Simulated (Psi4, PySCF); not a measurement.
RKS-B3LYP/6-31G* against SAPT0 for weakly bound pairs: interaction energy at the lowest point of the other level's approach curve.

Values in kJ/mol, from Psi4 and PySCF. Where two bases are given, the first is that of RKS-B3LYP/6-31G*. SAPT0 is a level with its own limits. RKS-B3LYP/6-31G* carries no counterpoise correction, SAPT0 does. The orientations were chosen at GFN2-xTB, which favours that level's own wells.

| system | basis | RKS-B3LYP/6-31G* | SAPT0 | RKS-B3LYP/6-31G* − SAPT0 |
|---|---|---|---|---|
| O=C=S.[GeH4] singlet | 6-31G* / jun-cc-pVDZ | -1.5 | -2.1 | 0.5 |
| CC.O=S=O singlet | 6-31G* / jun-cc-pVDZ | -0.4 | -2.2 | 1.8 |
| CC(C)=O.O=S=O singlet | 6-31G* / jun-cc-pVDZ | -20.4 | -30.2 | 9.8 |
| CCC.O[SiH3] singlet | 6-31G* / jun-cc-pVDZ | -4.3 | -4.5 | 0.3 |
| CC.O=C=S singlet | 6-31G* / jun-cc-pVDZ | 0.1 | -2.2 | 2.3 |
| B1NBNBN1.c1ccsc1 singlet | 6-31G* / jun-cc-pVDZ | 0.9 | -10.5 | 11.4 |
| ClCl.[SiH3][SiH3] singlet | 6-31G* / jun-cc-pVDZ | 0.2 | -0.9 | 1.1 |
| F[Si](F)(F)F.O=S=O singlet | 6-31G* / jun-cc-pVDZ | -11.2 | -9.0 | -2.2 |
| B1NBNBN1.CC(C)=O singlet | 6-31G* / jun-cc-pVDZ | -3.0 | -7.4 | 4.5 |
| FF.[SiH4] singlet | 6-31G* / jun-cc-pVDZ | -4.3 | -0.5 | -3.9 |

### Question
What do these rows say about the size and sign of the difference from SAPT0?

### Answer
The mean difference from SAPT0 is 2.6 kJ/mol (median 1.5) and the mean absolute one 3.8 kJ/mol (median 2.2); RKS-B3LYP/6-31G* lies above in 8 and below in 2 of 10 cases. It is closest for CCC.O[SiH3] singlet (0.3), O=C=S.[GeH4] singlet (0.5), ClCl.[SiH3][SiH3] singlet (1.1) and furthest off for B1NBNBN1.c1ccsc1 singlet (11.4), CC(C)=O.O=S=O singlet (9.8), B1NBNBN1.CC(C)=O singlet (4.5).
